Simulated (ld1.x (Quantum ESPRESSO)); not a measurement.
An odd input for ld1.x (Quantum ESPRESSO) 7.5 (polonium)

Command:

```bash
ld1.x < Po.in > Po.out
```

Input:

```
&input
   title='Po', zed=84., rel=1, dft='PBE', iswitch=3,
   config='[Xe] 4f14 5d10 6s2 6p2',
   nld=2, rlderiv=2.35, eminld=-4.0, emaxld=5.0, deld=0.02
 /
 &inputp
   pseudotype=3, tm=.true., lloc=-1, rcloc=1.35,
   nlcc=.true., rcore=1.20,
   file_pseudopw='Po.UPF', file_wfcaegen='ae.wfc', file_wfcncgen='nc.wfc', file_beta='beta', file_chi='chi', file_wfcusgen='us.wfc'
 /
4
6S  1  0   2.00   0.00  1.60  1.75  0.0
6S  1  1   0.00  -2.15  1.60  1.75  0.0
6P  2  1   2.00   0.00  1.70  2.15  0.0
6P  2  1   0.00   1.45  1.70  2.15  0.0
 &test
   configts(1)='6s2 6p2'
 /
```

Output:

```
Program LD1 v.7.5

 %%%%%%%%%%%%%%%%%%%%%%%%%%%%%%%%%%%%%%%%%%%%%%%%%%%%%%%%%%%%%%%%%%%%%%%%%%%%%%
     Error in routine read_psconfig (2):
     ps-label wrong?
 %%%%%%%%%%%%%%%%%%%%%%%%%%%%%%%%%%%%%%%%%%%%%%%%%%%%%%%%%%%%%%%%%%%%%%%%%%%%%%

     stopping ...
```

Q: This input was made by a single change from one that runs to its end. What was changed?

A: The change: angular momentum of 6S typed wrongly. The program refuses the input: "read_psconfig: ps-label wrong?".
